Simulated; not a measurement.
Calculated with an electronic-structure code (gas phase, PBE0-D4/def2-TZVP geometries, no zero-point term in ΔE). CBS: MP2 limit from def2 TZ/QZ plus the TZ coupled-cluster correction, frozen cores. Functionals use def2-TZVPP. Each species was taken in one conformer, which may not be the lowest.

Consider the redistribution: `BB[SiH3]` + `CSBO` → `OBS[SiH3]` + `BBC`.

```json
{"level": "LDA (SPW92)", "ΔE (kJ/mol)": "-102.2"}
{"level": "r2SCAN0-D4", "ΔE (kJ/mol)": "-111.1"}
{"level": "CAM-B3LYP-D4", "ΔE (kJ/mol)": "-109.3"}
{"level": "BHLYP", "ΔE (kJ/mol)": "-111.3"}
{"level": "HF/def2-SVP", "ΔE (kJ/mol)": "-117.6"}
{"level": "HF/def2-TZVPP", "ΔE (kJ/mol)": "-114.3"}
{"level": "MP2/def2-QZVPP", "ΔE (kJ/mol)": "-118.8"}
{"level": "MP2/CBS(def2)", "ΔE (kJ/mol)": "-119.7"}
```

(1) What does CCSD(T)/CBS give? (Estimate.)

Largest T1 diagnostic among the species: 0.015.

## Answers

(1) The program gave: -110.8 kJ/mol. The listed levels differ from it by 8.6, -0.3, 1.5, -0.5, -6.8, -3.5, -8.0, -8.9 kJ/mol.

Leaving LDA and LC-ωPBE aside and taking each functional with its dispersion term where it has one, the values, not all of them listed here, spread over 13.5 kJ/mol, from BHLYP-D4 to revPBE-D4. LDA lies −3.1 kJ/mol from PBE without D4. From BLYP to BHLYP (50 % exact exchange), in def2-TZVPP and without D4, ΔE moves by −11.0 kJ/mol.

CCSD(T)/CBS has its own doubt, a few kJ/mol and more with outer-core shells, so smaller differences from it don't rank the levels.

Wall times of runs on species here (9 atoms): revPBE-D4/def2-TZVPP single point (4 runs), 1.1 to 2.4 s each; PBE-D4/def2-TZVPP single point (4 runs), 1.4 to 2.9 s each; r2SCAN0-D4/def2-TZVPP single point (4 runs), 2.1 to 6 s each; PBE0-D4/def2-TZVP vibrational analysis (4 runs), 47 s to 1.9 min each. They ran on 2 threads of various Arm Neoverse and Intel Xeon processors. The hosts were shared, and the program was a development build.
